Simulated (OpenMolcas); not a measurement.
## d2 ions of charge +4 down a group with 6 hydrogen cyanide (N-bound) ligands in octahedral coordination

```
Program             : OpenMolcas 26.06
Method              : CASSCF
Spin-orbit coupling : state interaction with AMFI integrals over the reference wave functions
```

The d shell is active. Anionic complexes are neutralised by point charges behind the ligands. Distances were set from a Shannon-type radius of the metal (high-spin where two are listed, low-spin for CN, NH3 and NCH) plus a fixed donor radius (NCH 1.38 Å). Ligand basis ANO-RCC-VDZP, DKH2 Hamiltonian. States (labels of O, the rotations of Oh). Energies in cm-1 above the lowest state or level, χT in cm3 K/mol; under a threefold ground state the first gap can be a small split of the lowest multiplet, not the spin-orbit step. Spin-only χT is S(S+1) / 2 for the spin of the ground state.

| Ion | Shell | R (Å) | Metal basis | Ground state | First state of that spin | First gap with spin-orbit (degeneracies) | χT at 300 K | First state of another spin | Spin-only χT |
| --- | --- | --- | --- | --- | --- | --- | --- | --- | --- |
| Mo4+ | 4d2 | 2.03 | ANO-RCC-VTZP | 3T1 | 3T2 38121 | 16.5 (2, 3) | 0.441 | 1T2 9304 | 1.000 |
| W4+ | 5d2 | 2.04 | ANO-RCC-VDZP | 3T1 | 3T2 44204 | 144.4 (2, 3) | 0.188 | 1T2 8226 | 1.000 |

The rows also differ in their metal basis, so part of each step comes from that.

χT departs most from the spin-only value for W4+, by -0.812 cm3 K/mol.

An orbital triplet at a regular site is open to Jahn-Teller coupling, which can distort the site and quench the lowest spin-orbit gaps and is left out. Without dynamic correlation the repulsion within the d shell is too large (B by tens of per cent), so at a given field states of lower spin stand too high. With metal d orbitals alone the field can be off either way by tens of per cent. Ligand-to-metal charge-transfer states are missing. With no ligand orbital active B as a rule stays too high, so bands that hang on it stand too high and its fall with covalency is understated. No π* orbital is active, which lowers the field, and the bond length is a model value, so 10Dq can be off either way by tens of per cent, and charge-transfer states below the high d-d states are missing. The least metal-like active orbital is 76 % on the metal (Löwdin) and no ligand orbital is active, so the numbers are rough (holds for Mo4+). The least metal-like active orbital is 73 % on the metal (Löwdin) and no ligand orbital is active, so the numbers are rough (holds for W4+). No measured value stands beside these numbers; the geometry was imposed, not optimised, and the real ion may take another.

Of two timed runs behind this (inputs of 19 atoms), the shorter needed 85 s of wall time and the longer 2.2 min, on one thread of Arm Neoverse V1 or Arm Neoverse V2. Launch command: `OMP_NUM_THREADS=1 MOLCAS_MEM=2457 MOLCAS_PROJECT=a pymolcas a.inp > a.log`. The hosts were shared, so the times are rough.
